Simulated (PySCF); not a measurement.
# Sm(CN)2 at several levels of theory

Computed with PySCF 2.14.0 (density fitting, no spin-orbit coupling) at the geometry relaxed with TPSS:

```xyz
5
Sm(CN)2 (singlet in the valence; each metal's 4f electrons, 6 of them, lie in its core potential, out of spins and levels)
Sm    0.8818    0.0782    0.0000
C    -0.1871   -0.0166    2.3039
N    -0.4653   -0.0412    3.4491
C    -0.1871   -0.0166   -2.3039
N    -0.4653   -0.0412   -3.4491
```

| level | basis | state | HOMO (eV) | gap (eV) | charge on Sm1 (e) | population of f-type functions on Sm1 (polarisation alone where 4f lies in the core) | dipole about the centre of mass (D) | largest force component (eV/Å) |
| --- | --- | --- | --- | --- | --- | --- | --- | --- |
| TPSS | Sm lcecp-0-SVP with ECP52, C def2-SVP, N def2-SVP | singlet | – | – | 0.98 | 0.01 | 7.62 | 0.00 |
| wB97X | the same | singlet | – | – | 1.08 | 0.02 | 8.09 | 1.62 |
| r2SCAN | the same | singlet | – | – | 1.02 | 0.01 | 7.80 | 0.67 |
| B3LYP | the same | singlet | – | – | 0.97 | 0.01 | 7.75 | 1.05 |
| TPSS | Sm lcecp-0-TZVP with ECP52, C def2-TZVP, N def2-TZVP | singlet | – | – | 1.35 | 0.01 | 7.80 | 0.85 |

In the lcecp rows the 4f levels are missing from HOMO and gap, and the state counts the valence alone.

Charges are Mulliken's, which hang on the basis. The relaxation used the grid (50, 194), these runs (75, 302) or, all-electron (x2c bases, spin-free X2C Hamiltonian), (99, 590).

(1) What does BLYP with Sm lcecp-0-SVP with ECP52, C def2-SVP, N def2-SVP give here?

No frequency check is given that shows the relaxed geometry to be a minimum. An lcecp potential fixes the number of 4f electrons, so in runs with it no electron can move into or out of that shell.

Answers

(1) state singlet, charge on Sm1 (e) 0.84, population of f-type functions on Sm1 (polarisation alone where 4f lies in the core) 0.01, dipole about the centre of mass (D) 7.43, largest force component (eV/Å) 0.30. Time: 3.5 s on 2 threads of Arm Neoverse V1, on a shared host, from an already converged density.
